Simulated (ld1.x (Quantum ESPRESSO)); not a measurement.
**PBEsol ultrasoft dataset for tantalum, scalar-relativistic all-electron reference.**

- Element: tantalum
- Generator: ld1.x (Quantum ESPRESSO) 7.5
- Type: ultrasoft
- Functional: PBEsol
- Relativity: scalar-relativistic
- Frozen core: [Xe] 4f14
- Valence charge: 5
- Reference configuration: 5d3 6s2 6p0
- Partial waves: 6s (bound): rcut 2.05, rcutus 2.75 bohr; 6s channel at 0.1 Ry: rcut 2.05, rcutus 2.75 bohr; 6p (bound, empty): rcut 3.60, rcutus 4.10 bohr; 6p channel at 0.25 Ry: rcut 3.60, rcutus 4.10 bohr; 5d (bound): rcut 1.95, rcutus 2.55 bohr; 5d channel at 0.1 Ry: rcut 1.95, rcutus 2.55 bohr
- Local potential: all-electron potential smoothed inside 4.00 bohr (lloc = -2)
- Core correction: none
- Augmentation charge: PSQ, inside the norm-conserving radii

All-electron outer shells of the reference configuration (PBEsol, scalar-relativistic, ld1.x):

| shell | level (eV) | outermost node (bohr) | outermost maximum (bohr) |
| --- | --- | --- | --- |
| 5p | -39.42 | 0.58 | 1.13 |
| 4f | -24.73 | – | 0.44 |
| 6s | -5.47 | 1.32 | 2.78 |
| 5d | -3.62 | 0.65 | 1.58 |
| 6p | -1.36 | 1.59 | 3.85 |

Problem. Does this generation succeed?

Solution. No. ld1.x (Quantum ESPRESSO) 7.5 stopped with "chargeps: negative rho": the spherical valence density built from the smooth waves and the augmentation charge turned negative at some radius.

Time and hardware: the calculation behind this lasted 0.15 s of wall time on one thread (processor not recorded).
